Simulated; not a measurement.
Results of a calculation; reference values are marked as such.
Species: Sr3+. Configuration: [Ar] 3d10 4s2 4p5. Code: a radial shooting solver on a logarithmic mesh with Libxc functionals. Model: scalar-relativistic Kohn-Sham, B86b exchange with PBE correlation, spin-polarised, spherical densities, finite nucleus; open shells are filled with parallel spins first (spin-orbit coupling, left out, can overturn this in heavy ions); Fermi nuclear charge, rms radius 4.224 fm.

Normalised radial functions P(r) = r R(r), r in bohr:

```
   r/bohr * 3d up, o 4s down, + 4p up (the largest magnitude, 1.41, reaches the edge; | marks zero, & curves that meet)
 0.003926                             & o
 0.005153                             & o
 0.006764                             & o
 0.008878                             &  o
  0.01175                             *+ o
  0.01542                             *+  o
  0.02024                             *+  o
  0.02657                             * +o
  0.03487                             |*o+
  0.04577                             |&  +
  0.06008                           o | *  +
  0.07885                         o   |   *+
   0.1035                       o     |    + *
   0.1359                       o     |   +      *
   0.1783                          o  +               *
   0.2341                         +   |  o                  *
   0.3072                     +       |        o                *
   0.4033                     +       |         o                *
   0.5293                         +   |   o                   *
   0.6948                       o     |   +             *
   0.9193             o               |         *  +
    1.207          o                  |    *           +
    1.584              o              | *             +
    2.079                     o       *          +
    2.729                          o  *    +
    3.582                            o* +
    4.701                             &
    6.171                             &
```

3d up: eigenvalue -158.37 eV, 0 radial nodes, <r> = 0.498 bohr, 90 % of the charge inside 0.807 bohr. 4s down: eigenvalue -68.482 eV, 3 radial nodes at r = 0.0499, 0.203, 0.592 bohr, <r> = 1.32 bohr, 90 % of the charge inside 1.93 bohr. 4p up: eigenvalue -50.705 eV, 2 radial nodes at r = 0.181, 0.611 bohr, <r> = 1.49 bohr, 90 % of the charge inside 2.20 bohr.

Run time: the run behind this took 0.21 s on one thread (processor not recorded).
